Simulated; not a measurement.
Born–Oppenheimer molecular dynamics of BCl₂H₃O (7 atoms, charge 0, multiplicity 1). It starts at the highest image of a converged band. Of that band: The profile has 2 maxima (images 3, 5) with wells between them (image 4): this band takes more than one step, which may be the mechanism or a detour left from its start path. Neighbouring images differ by up to 1.5 eV, so the band resolves the path poorly. A vibrational analysis at the climbing image gives one clearly imaginary mode, 876i cm⁻¹: a first-order saddle point.

These are results of an electronic-structure code, RKS PBE0-D4/def2-SVP, not measurements.

| Quantity | Value |
| --- | --- |
| ensemble | NVE (velocity Verlet) |
| time step | 0.5 fs |
| steps asked | 198 |
| starting velocities drawn for | 300 K |
| seed | 10368 |

First frame:

```xyz
7
Properties=species:S:1:pos:R:3
B 0.144 0.087 -0.001
H 0.191 -0.391 1.247
Cl 1.740 -0.094 -0.722
O -0.960 -0.245 -0.705
H -1.802 -0.051 -0.281
Cl -0.079 2.083 0.829
H 0.082 0.615 1.382
```

Q: How far do the bonds stretch over the last three quarters of this one trajectory? (Pairs bonded in most of those frames.)

A: 
```csv
bond,mean (Å),spread (Å),shortest,longest
B1–H2,1.212,0.026,1.17,1.26
B1–Cl3,1.766,0.018,1.73,1.80
B1–O4,1.350,0.035,1.29,1.40
O4–H5,0.965,0.026,0.93,1.00
Cl6–H7,1.300,0.016,1.28,1.32
```

Mean temperature of the second half: 1618 K. The conserved energy stayed within 0.26 meV per atom of its start (net change 0.15 meV per atom), so the integration is sound. The kinetic energy rose, since the run started high on the potential surface and went downhill. It ends in pieces (BClH2O + ClH), so much of that is their flight and rotation, not heat. A run of 0.099 ps of so small a system gives no equilibrium averages. The orbitals stay closed-shell, which can raise the energy where a bond breaks towards radicals; this wasn't checked here.

Run time: 9.4 min on 1 thread of Intel(R) Xeon(R) Platinum 8259CL CPU @ 2.50GHz (Skylake/Cascade Lake), with other jobs on the host, peak memory 0.19 GiB.
